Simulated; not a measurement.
Program: an electronic-structure code. Geometries: PBE0-D4/def2-TZVP. ΔE: electronic, gas phase. CBS: MP2 limit from def2 TZ/QZ plus the TZ coupled-cluster correction, frozen cores. DFT in def2-TZVPP. B3LYP here is the variant with VWN-RPA as its local correlation; programs differ in this. Each species was taken in one conformer, which may not be the lowest.

Reaction (redistribution): `CO[SiH](F)OC` + `CO[SiH2]S[SiH2]F` → `CO[SiH](F)S[SiH2]F` + `CO[SiH2]OC`

```tsv
level	ΔE (kcal/mol)	difference from CCSD(T)/CBS
r2SCAN-D4	2.0	-0.1
PBE0-D4	2.0	-0.1
B3LYP-D4	2.3	0.2
PBE	1.2	-0.9
r2SCAN	2.0	-0.1
PBE0	1.8	-0.3
MP2/def2-TZVPP	2.0	-0.1
MP2/def2-QZVPP	1.9	-0.2
HF/CBS(def2)	3.1	1.0
MP2/CBS(def2)	1.9	-0.2
CCSD(T)/CBS	2.1	0
```

Largest T1 diagnostic among the species: 0.012.

In def2-TZVPP, CCSD(T) changes the Hartree–Fock value by −0.9 kcal/mol (the triples alone add −0.2 kcal/mol) and MP2 changes it by −1.1 kcal/mol.

CCSD(T)/CBS has its own doubt, a few kJ/mol and more with outer-core shells, so smaller differences from it don't rank the levels.

Wall-clock time of a run on species here: PBE0-D4/def2-TZVP vibrational analysis, 3.4 min. It ran on 4 threads of Intel Xeon Platinum 8259CL. Shared host; development build.
